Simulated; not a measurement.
Coupled-cluster diagnostics for [AlCl4]- (AlCl₄⁻).

Geometry of the singlet (r2SCAN-D4/def2-SVPD):

```
atom    x (Å)    y (Å)    z (Å)
 Al1   0.0000   0.0000   0.0000
 Cl2   1.8192   1.1795  -0.1676
 Cl3  -0.0018  -1.5503  -1.5249
 Cl4  -1.7285   1.2903  -0.2761
 Cl5  -0.0890  -0.9196   1.9686
```

Correlated methods freeze 25 core orbitals.

Q: Estimate the CCSD(T) correlation energy, the shares of MP2 and (T), T1 and the reference's ⟨S²⟩ for: charge -1, singlet, own geometry in def2-TZVPD; and the rough time on 4 threads of Arm Neoverse N1 on a shared host.

A: 
```json
{"state": "charge -1, singlet, own geometry", "basis": "def2-TZVPD", "correlation (eV)": "-25.389", "MP2 share (%)": "89.0", "(T) share (%)": "4.2", "T1": "0.007", "⟨S²⟩ (pure)": "0.00 (0.00)", "wall time": "2.2 min"}
```
Customary marks for T1 are 0.02 (closed shells), 0.045 (open shells) and about 0.05 (3d metals). T1 stays under 0.02 throughout.
